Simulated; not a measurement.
Tc4+, 39 electrons, occupied as [Ar] 3d10 4s1.75 4p6 4d3 5s0.25 (fractional occupations, a model configuration).

All-electron calculation, scalar-relativistic Kohn-Sham, PBE, spin-polarised, spherical densities, point nucleus; open shells are filled with parallel spins first (spin-orbit coupling, left out, can overturn this in heavy ions). Program: a radial shooting solver on a logarithmic mesh with Libxc functionals.

Energy parts (eV):
| part | energy |
|---|---|
| total | -116505.375 |
| kinetic | 120307.541 |
| electron-nucleus | -278876.912 |
| Hartree | 45514.120 |
| exchange-correlation | -3450.123 |

Orbitals (lengths in bohr, moments of r in powers of bohr; r(max) is where P^2 peaks):
| orbital | occ. | eigenvalue (eV) | r(max) | <r> |
|---|---|---|---|---|
| 1s up | 1 | -20918.93 | 0.02228 | 0.03428 |
| 1s down | 1 | -20918.87 | 0.02228 | 0.03428 |
| 2s up | 1 | -3027.885 | 0.1262 | 0.1496 |
| 2s down | 1 | -3027.329 | 0.1262 | 0.1496 |
| 2p up | 3 | -2715.113 | 0.1008 | 0.1304 |
| 2p down | 3 | -2714.683 | 0.1008 | 0.1304 |
| 3s up | 1 | -568.5299 | 0.3722 | 0.4152 |
| 3s down | 1 | -568.1896 | 0.3723 | 0.4152 |
| 3p up | 3 | -465.8898 | 0.3656 | 0.4162 |
| 3p down | 3 | -465.5087 | 0.3657 | 0.4161 |
| 3d up | 5 | -299.9230 | 0.3112 | 0.3987 |
| 3d down | 5 | -299.3682 | 0.3114 | 0.3985 |
| 4s up | 1 | -122.2062 | 0.9451 | 1.042 |
| 4s down | 0.75 | -119.2525 | 0.9414 | 1.038 |
| 4p up | 3 | -93.5115 | 1.013 | 1.138 |
| 4p down | 3 | -90.3986 | 1.009 | 1.134 |
| 4d up | 3 | -51.7761 | 1.198 | 1.419 |
| 4d down | 0 | -48.6145 | 1.193 | 1.428 |
| 5s up | 0.25 | -39.3943 | 2.240 | 2.408 |
| 5s down | 0 | -37.2355 | 2.256 | 2.423 |

The highest occupied level is 5s up at -39.394 eV. The configuration is held as typed, so some empty levels lie below it. Spin moment in Bohr magnetons: 3.5.

Run time: the run behind this needed 0.19 s (wall time) on one thread (processor not recorded).
